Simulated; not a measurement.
Reactions of `NCBC=CF`.

Program: an electronic-structure code. Geometries: PBE0-D4/def2-TZVP. ΔE: electronic, gas phase. CCSD(T)/CBS is the MP2 limit (def2-TZVPP, def2-QZVPP) plus CCSD(T) − MP2 in def2-TZVPP, frozen cores. This one scheme is used for every species, atoms too. Double bonds are as drawn, so ΔE can hold a change between cis and trans. Open shells (•) are unrestricted, without spin–orbit coupling. Spin–orbit coupling would lower the free atoms: a little for B, C, F. One conformer a species, not always the lowest.

Question: Order these by ΔE at CCSD(T)/CBS, lowest first. (Best estimate.)
A. `NCB/C=C/F` + CH₃NH₂ → `CNBCN` + `C=CF`
B. `NCB/C=C/F` → `C/C(BN)=C\F`
C. `NCB/C=C/F` + NH₃ → `NBCN` + `C=CF`
D. `NCB/C=C/F` → B• + 3 C• + F• + 7 H• + N•
E. `NCB/C=C/F` + HCl → `NCBCl` + `C=CF`

Answer: B (-188.4 kJ/mol), A (-109.7 kJ/mol), C (-96.9 kJ/mol), E (-68.1 kJ/mol), D (+5090.3 kJ/mol).

Largest T1 diagnostic: 0.014, for B•.

Wall times of runs on species here: CCSD(T)/def2-TZVPP single point (9 runs), 0.25 s to 6 min each. They ran on 2 to 4 threads of various AMD EPYC, Arm Neoverse and Intel Xeon processors (where recorded). Some shared hosts; development build.
